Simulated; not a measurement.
Reactions of `[NH2][AlH][AlH2]`.

Calculated with an electronic-structure code (gas phase, PBE0-D4/def2-TZVP geometries, no zero-point term in ΔE). CBS: MP2 limit from def2 TZ/QZ plus the TZ coupled-cluster correction, frozen cores. This one scheme is used for every species, atoms too. Functionals use def2-TZVPP. B3LYP here is the variant with VWN-RPA as its local correlation; programs differ in this. No spin–orbit coupling; open shells (•) take unrestricted orbitals. Spin–orbit coupling would lower the free atoms: a little for Al. def2 core potentials past Kr. For Se, Te outer-core shells are correlated without core-valence functions, so the limit isn't a true one: a few kJ/mol of doubt a bond, and 10 to 20 or more in all where bonds break to atoms. Scalar relativity is left out up to krypton. One conformer a species, not always the lowest.

```
                                                                reaction  CCSD(T)/CBS(def2) (kJ/mol)
`[NH2][AlH][AlH2]` + `C=C[SiH2]S` → `C=C[SiH2][S][AlH2]` + `[NH2][AlH2]`                        -128
                   `[NH2][AlH][AlH2]` + `CC` → `C[CH2][AlH][AlH2]` + NH₃                           ?
                                  `[NH2][AlH][AlH2]` → 2 Al• + 5 H• + N•                           ?
      `[NH2][AlH][AlH2]` + `CC[SiH3]` → `C[CH]([SiH3])[AlH][AlH2]` + NH₃                          96
       `[NH2][AlH][AlH2]` + `NB(O)F` → `OB(F)[NH][AlH2]` + `[NH2][AlH2]`                        -104
    `[NH2][AlH][AlH2]` + `CC[TeH]` → `[AlH2][CH2]C[TeH]` + `[NH2][AlH2]`                          11
                    `[NH2][AlH][AlH2]` + H₂Se → `[AlH2][AlH][SeH]` + NH₃                         -38
                `[NH2][AlH][AlH2]` + CH₃OH → `C[O][AlH][NH2]` + `[AlH3]`                        -128
```

(1) Fill in the missing values. (Estimate.)

Largest T1 diagnostic: 0.018, for Al•.

## Answers

(1) The calculation gave: `[NH2][AlH][AlH2]` + `CC` → `C[CH2][AlH][AlH2]` + NH₃: +114.8 kJ/mol; `[NH2][AlH][AlH2]` → 2 Al• + 5 H• + N•: +2195.3 kJ/mol.

Wall-clock times of runs on species here (3 to 15 atoms): PBE0-D4/def2-TZVPP single point (18 runs), 0.35 to 5.5 s each on 2 to 4 threads; PBE0-D4/def2-TZVP relaxation (18 runs), 1.1 s to 2.4 min each on 2 to 4 threads; CCSD(T)/def2-TZVPP single point (18 runs), 0.85 s to 16 min each on 2 to 4 threads, plus one NVIDIA H100 GPU for one of the runs; PBE0-D4/def2-TZVP vibrational analysis (15 runs), 4.5 s to 4.2 min each on 2 to 4 threads. They ran on various AMD EPYC and Arm Neoverse processors (where recorded). Some hosts and some GPUs were shared, so the times are rough. The program was a development build.
